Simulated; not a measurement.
Values are calculated unless marked as measured or tabulated.
All-electron atom: Og5+ in [Rn] 5f14 6d(3/2: 4, 5/2: 5) 7s2 7p(1/2: 2, 3/2: 0) (not the ground configuration). Code: a radial shooting solver on a logarithmic mesh with Libxc functionals. Model: Dirac Kohn-Sham, BLYP, spin-unpolarised, spherical densities, finite nucleus; Fermi nuclear charge, rms radius 6.14 fm (estimated from 0.836 A^(1/3) + 0.57 fm).

Spin-orbit splittings of the eigenvalues, e(l+1/2) - e(l-1/2), with zeta = 2 splitting/(2l+1) and mean radii in bohr:

| shell | occ. | splitting (eV) | zeta (eV) | <r> j=l-1/2 | <r> j=l+1/2 |
|---|---|---|---|---|---|
| 2p | 6 | 14780 | 9852 | 0.02737 | 0.04195 |
| 3p | 6 | 3607 | 2405 | 0.08866 | 0.1147 |
| 3d | 10 | 569.8 | 227.9 | 0.09740 | 0.1042 |
| 4p | 6 | 1046 | 697.4 | 0.2024 | 0.2492 |
| 4d | 10 | 157.8 | 63.14 | 0.2400 | 0.2518 |
| 4f | 14 | 47.24 | 13.50 | 0.2306 | 0.2361 |
| 5p | 6 | 311.7 | 207.8 | 0.4111 | 0.4997 |
| 5d | 10 | 42.17 | 16.87 | 0.5219 | 0.5466 |
| 5f | 14 | 9.818 | 2.805 | 0.6054 | 0.6194 |
| 6p | 6 | 75.17 | 50.11 | 0.8430 | 1.048 |
| 6d | 9 | 7.377 | 2.951 | 1.232 | 1.301 |
| 7p | 2 | 14.08 | 9.390 | 1.869 | 2.314 |

Cost: the calculation behind this took 0.17 s of wall time on one thread (processor not recorded).
